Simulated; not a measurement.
Relaxation of [Cl7Si3]+ (multiplicity 3). Method: PBE0/def2-SVP, unrestricted.

Input:
```yaml
crystal:
  periodic: [false, false, false]
  atoms:
    - { symbol: Cl, position_ang: [0.4487, -1.3153, 2.5003] }
    - { symbol: Si, position_ang: [0.0916, -0.4277, 0.8027] }
    - { symbol: Si, position_ang: [2.0672, -0.0281, -0.6296] }
    - { symbol: Cl, position_ang: [3.6205, 0.461, 0.5042] }
    - { symbol: Cl, position_ang: [2.3723, -1.6953, -1.6907] }
    - { symbol: Cl, position_ang: [1.5521, 1.5187, -1.8309] }
    - { symbol: Si, position_ang: [-2.1281, 0.2336, 0.2337] }
    - { symbol: Cl, position_ang: [-2.3338, 2.1699, 0.7393] }
    - { symbol: Cl, position_ang: [-3.4584, -0.9306, 1.1745] }
    - { symbol: Cl, position_ang: [-2.2321, 0.0137, -1.8035] }
basis:
  gaussian: { orbitals: def2-SVP }
hamiltonian:
  xc: pbe0
total_charge: 1
magnetization:
  spin_polarized: true
  initial_magnetization: 2
relax:
  f_tol: 0.004
  max_steps: 150
  escape_saddle: false
```

Output:

```
[...]
reference -111217.67734804 eV, -4087.1742564910 hartree; 81, 79 occupied and 99, 101 virtual orbitals, 1728 factors
relax step  20: F+E_penalty+E_count = -111217.67731850 eV  Δ(F+E_penalty+E_count) = -9.766e-3 eV  max|allowed force component| = 9.670e-2 eV/Å  Δτ_max = 0.0569 Å  (30 SCF iters, accepted)
these checks for a lower state are left out or cut short: starts, cluster_reference, orbital_swaps, neighbouring_geometries, increment
integrals: 0.20 GiB planned
1728 factors; integrals over basis functions are off by at most 4.1e-4 eV
mean field: 3.04 GiB planned
mean field -111217.68321247 eV, -4087.1744720051 hartree, gradient 1.0e-5 eV, S^2 2.005537; 0 other end points of the search recorded, 0 dependent functions left out
the calculation of the forces begins
reference -111217.68324198 eV, -4087.1744730893 hartree; 81, 79 occupied and 99, 101 virtual orbitals, 1728 factors
relax step  21: F+E_penalty+E_count = -111217.68321247 eV  Δ(F+E_penalty+E_count) = -5.894e-3 eV  max|allowed force component| = 6.187e-2 eV/Å  Δτ_max = 0.0997 Å  (34 SCF iters, accepted)
these checks for a lower state are left out or cut short: starts, cluster_reference, orbital_swaps, neighbouring_geometries, increment
integrals: 0.20 GiB planned
1729 factors; integrals over basis functions are off by at most 3.9e-4 eV
mean field: 3.04 GiB planned
mean field -111217.68619911 eV, -4087.1745817619 hartree, gradient 1.2e-5 eV, S^2 2.005528; 0 other end points of the search recorded, 0 dependent functions left out
the calculation of the forces begins
reference -111217.68622872 eV, -4087.1745828500 hartree; 81, 79 occupied and 99, 101 virtual orbitals, 1729 factors
relax step  22: F+E_penalty+E_count = -111217.68619911 eV  Δ(F+E_penalty+E_count) = -2.987e-3 eV  max|allowed force component| = 1.294e-1 eV/Å  Δτ_max = 0.1451 Å  (33 SCF iters, accepted)
these checks for a lower state are left out or cut short: starts, cluster_reference, orbital_swaps, neighbouring_geometries, increment
integrals: 0.20 GiB planned
1729 factors; integrals over basis functions are off by at most 4.0e-4 eV
mean field: 3.04 GiB planned
mean field -111217.68783316 eV, -4087.1746418121 hartree, gradient 6.4e-5 eV, S^2 2.005467; 0 other end points of the search recorded, 0 dependent functions left out
the calculation of the forces begins
reference -111217.68786282 eV, -4087.1746429021 hartree; 81, 79 occupied and 99, 101 virtual orbitals, 1729 factors
relax step  23: F+E_penalty+E_count = -111217.68783316 eV  Δ(F+E_penalty+E_count) = -1.634e-3 eV  max|allowed force component| = 3.880e-2 eV/Å  Δτ_max = 0.0217 Å  (30 SCF iters, accepted)
these checks for a lower state are left out or cut short: starts, cluster_reference, orbital_swaps, neighbouring_geometries, increment
integrals: 0.20 GiB planned
1729 factors; integrals over basis functions are off by at most 3.9e-4 eV
mean field: 3.04 GiB planned
mean field -111217.68846608 eV, -4087.1746650717 hartree, gradient 6.4e-5 eV, S^2 2.005512; 0 other end points of the search recorded, 0 dependent functions left out
the calculation of the forces begins
reference -111217.68849572 eV, -4087.1746661607 hartree; 81, 79 occupied and 99, 101 virtual orbitals, 1729 factors
relax step  24: F+E_penalty+E_count = -111217.68846608 eV  Δ(F+E_penalty+E_count) = -6.329e-4 eV  max|allowed force component| = 2.562e-2 eV/Å  Δτ_max = 0.0319 Å  (29 SCF iters, accepted)
these checks for a lower state are left out or cut short: starts, cluster_reference, orbital_swaps, neighbouring_geometries, increment
integrals: 0.20 GiB planned
1729 factors; integrals over basis functions are off by at most 3.9e-4 eV
mean field: 3.04 GiB planned
mean field evaluation 160: about -111217.6889 eV, gradient 6.1e-3 eV
mean field -111217.68883426 eV, -4087.1746786021 hartree, gradient 6.1e-5 eV, S^2 2.005488; 0 other end points of the search recorded, 0 dependent functions left out
the calculation of the forces begins
reference -111217.68886384 eV, -4087.1746796889 hartree; 81, 79 occupied and 99, 101 virtual orbitals, 1729 factors
relax step  25: F+E_penalty+E_count = -111217.68883426 eV  Δ(F+E_penalty+E_count) = -3.682e-4 eV  max|allowed force component| = 2.821e-3 eV/Å  Δτ_max = 0.0257 Å  (28 SCF iters, accepted)
these checks for a lower state are left out or cut short: starts, cluster_reference, orbital_swaps, neighbouring_geometries, increment
integrals: 0.20 GiB planned
1729 factors; integrals over basis functions are off by at most 3.9e-4 eV
mean field: 3.04 GiB planned
mean field -111217.68899629 eV, -4087.1746845564 hartree, gradient 6.0e-5 eV, S^2 2.005491; 0 other end points of the search recorded, 0 dependent functions left out
the calculation of the forces begins
reference -111217.68902581 eV, -4087.1746856412 hartree; 81, 79 occupied and 99, 101 virtual orbitals, 1729 factors
relax step  26: F+E_penalty+E_count = -111217.68899629 eV  Δ(F+E_penalty+E_count) = -1.620e-4 eV  max|allowed force component| = 1.193e-2 eV/Å  Δτ_max = 0.0408 Å  (27 SCF iters, accepted)
these checks for a lower state are left out or cut short: starts, cluster_reference, orbital_swaps, neighbouring_geometries, increment
integrals: 0.20 GiB planned
1729 factors; integrals over basis functions are off by at most 3.9e-4 eV
mean field: 3.04 GiB planned
mean field -111217.68902468 eV, -4087.1746855998 hartree, gradient 6.0e-5 eV, S^2 2.005491; 0 other end points of the search recorded, 0 dependent functions left out
the calculation of the forces begins
reference -111217.68905419 eV, -4087.1746866842 hartree; 81, 79 occupied and 99, 101 virtual orbitals, 1729 factors
relax step  27: F+E_penalty+E_count = -111217.68902468 eV  Δ(F+E_penalty+E_count) = -2.839e-5 eV  max|allowed force component| = 6.906e-3 eV/Å  Δτ_max = 0.0119 Å  (28 SCF iters, accepted)
these checks for a lower state are left out or cut short: starts, cluster_reference, orbital_swaps, neighbouring_geometries, increment
integrals: 0.20 GiB planned
1729 factors; integrals over basis functions are off by at most 3.9e-4 eV
mean field: 3.04 GiB planned
mean field -111217.68903182 eV, -4087.1746858623 hartree, gradient 1.3e-5 eV, S^2 2.005490; 0 other end points of the search recorded, 0 dependent functions left out
the calculation of the forces begins
reference -111217.68906133 eV, -4087.1746869467 hartree; 81, 79 occupied and 99, 101 virtual orbitals, 1729 factors
relax step  28: F+E_penalty+E_count = -111217.68903182 eV  Δ(F+E_penalty+E_count) = -7.143e-6 eV  max|allowed force component| = 6.848e-3 eV/Å  Δτ_max = 0.0039 Å  (27 SCF iters, accepted)
these checks for a lower state are left out or cut short: starts, cluster_reference, orbital_swaps, neighbouring_geometries, increment
integrals: 0.20 GiB planned
1729 factors; integrals over basis functions are off by at most 3.9e-4 eV
mean field: 3.04 GiB planned
mean field -111217.68904061 eV, -4087.1746861852 hartree, gradient 3.6e-5 eV, S^2 2.005490; 0 other end points of the search recorded, 0 dependent functions left out
the calculation of the forces begins
reference -111217.68907012 eV, -4087.1746872696 hartree; 81, 79 occupied and 99, 101 virtual orbitals, 1729 factors
relax step  29: F+E_penalty+E_count = -111217.68904061 eV  Δ(F+E_penalty+E_count) = -8.787e-6 eV  max|allowed force component| = 1.042e-3 eV/Å  Δτ_max = 0.0016 Å  (24 SCF iters, accepted)
integrals: 0.20 GiB planned
1729 factors; integrals over basis functions are off by at most 3.9e-4 eV
mean field: 3.04 GiB planned
mean field evaluation 192: about -111217.6889 eV, gradient 9.1e-2 eV
mean field -111217.68904061 eV, -4087.1746861852 hartree, gradient 3.6e-5 eV, S^2 2.005490; 1 other end points of the search recorded, 0 dependent functions left out
the calculation of the forces begins
reference -111217.68907012 eV, -4087.1746872696 hartree; 81, 79 occupied and 99, 101 virtual orbitals, 1729 factors
Total energy: -111217.68907012 eV, -4087.1746872696 hartree
Atom 0 at     0.401716    -0.070430     2.778414 Å, force     0.000172     0.000320     0.000864 eV/Å
Atom 1 at     0.161885    -0.942412     0.958308 Å, force     0.000126    -0.000226    -0.001042 eV/Å
Atom 2 at     1.851701     0.003776    -0.608159 Å, force    -0.000584    -0.000241     0.000845 eV/Å
Atom 3 at     3.530380    -0.337327     0.461506 Å, force     0.000044     0.000047    -0.000119 eV/Å
Atom 4 at     1.681091    -1.168742    -2.240540 Å, force     0.000132    -0.000146    -0.000159 eV/Å
Atom 5 at     1.480765     1.956122    -0.951309 Å, force    -0.000178     0.000314    -0.000087 eV/Å
Atom 6 at    -1.937309     0.032342     0.020962 Å, force     0.000951    -0.000377    -0.000008 eV/Å
Atom 7 at    -2.006363     1.993454     0.469651 Å, force     0.000048     0.000213     0.000074 eV/Å
Atom 8 at    -3.252796    -1.093197     1.065287 Å, force    -0.000281     0.000148     0.000057 eV/Å
Atom 9 at    -1.911069    -0.373687    -1.954119 Å, force    -0.000429    -0.000051    -0.000426 eV/Å
Dipole moment:    -0.003508    -0.222881     0.101585 e Å
```

Vibrations at the relaxed geometry, end of the output:

```
Atom 1 at     0.161885    -0.942412     0.958308 Å, force     0.000124    -0.000282    -0.001150 eV/Å
Atom 2 at     1.851701     0.003776    -0.608159 Å, force    -0.000608    -0.000234     0.001077 eV/Å
Atom 3 at     3.530380    -0.337327     0.461506 Å, force    -0.000106     0.000111    -0.000095 eV/Å
Atom 4 at     1.681091    -1.168742    -2.240540 Å, force     0.000201    -0.000123    -0.000385 eV/Å
Atom 5 at     1.480765     1.956122    -0.951310 Å, force    -0.000126     0.000272    -0.000040 eV/Å
Atom 6 at    -1.937309     0.032342     0.020962 Å, force     0.000623    -0.000660     0.000038 eV/Å
Atom 7 at    -2.006363     1.993453     0.469651 Å, force     0.000063     0.000247    -0.000009 eV/Å
Atom 8 at    -3.252796    -1.093197     1.065287 Å, force    -0.000138     0.000407    -0.000034 eV/Å
Atom 9 at    -1.911069    -0.373687    -1.954119 Å, force    -0.000360    -0.000073    -0.000240 eV/Å
Dipole moment:    -0.003508    -0.222864     0.101588 e Å
Vibrations: 16.39 27.92 54.11 61.92 68.25 73.08 86.27 90.11 133.11 168.83 172.57 175.27 181.90 200.42 216.93 295.39 314.20 458.74 481.78 598.82 652.14 659.29 664.60 673.88 cm⁻¹, zero-point energy 0.404555 eV
```

Outcome: the intended bonds are there; very flat minimum (lowest mode 16 cm⁻¹; its symmetry is not resolved). At this level the state lies 38.9 kcal/mol above the end found at multiplicity 1. <S²> = 2.01. Bonds are judged by distance (1.2 times the sum of covalent radii, 1.32 for bridging hydrogen, 1.5 where pieces are held stiffly; atoms across a flat four-ring of two O, N, S or halogen bridges, and doubly bridged s-block atoms, are not joined).
